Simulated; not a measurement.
One start relaxed at several levels (unnamed code in def2-TZVP; PBE unrestricted, r2SCAN unrestricted, B3LYP (VWN5) unrestricted, PBE0 unrestricted): tetrasilane, multiplicity 1.

```xyz
14

Si     2.1094    -0.8721     0.8841
Si     1.1000     1.1085     0.2782
Si    -0.7226     0.8273    -1.1738
Si    -2.3710    -0.5145    -0.2123
H      3.3305    -0.7176     1.7230
H      1.1541    -1.7399     1.6052
H      2.5011    -1.6671    -0.2825
H      2.0898     2.0269    -0.3181
H      0.6593     1.8256     1.4829
H     -0.2166     0.1794    -2.4356
H     -1.3075     2.1064    -1.6115
H     -2.8683     0.0269     1.0457
H     -3.5879    -0.7185    -1.0514
H     -1.8705    -1.8712     0.0660
```
Charge 0, spin multiplicity 1.

Bonds are judged by distance (1.2 times the sum of covalent radii, 1.32 for bridging hydrogen, 1.5 where pieces are held stiffly; atoms across a flat four-ring of two O, N, S or halogen bridges, and doubly bridged s-block atoms, are not joined).

| level | first stationary point | lowering from it (kcal/mol) | final structure | point group | Si–Si bonds (Å) | Si–H bonds (Å) | lowest mode (cm⁻¹) | rough cost (core-s, shared machine) |
|---|---|---|---|---|---|---|---|---|
| PBE | minimum | 0.0 | same bonds | C2 | 2.350 to 2.352 | 1.497 to 1.501 | 31 | 600 |
| r2SCAN | minimum | 0.0 | same bonds | C2 | 2.340 to 2.342 | 1.487 to 1.490 | 25 | 1000 |
| B3LYP (VWN5) | minimum | 0.0 | same bonds | C2 | 2.353 to 2.356 | 1.484 to 1.488 | 31 | 1000 |
| PBE0 | minimum | 0.0 | same bonds | C2 | 2.341 to 2.343 | 1.488 to 1.491 | 30 | 1000 |

No other multiplicity that converged ends lower. At the end point <S²> = 0.00.
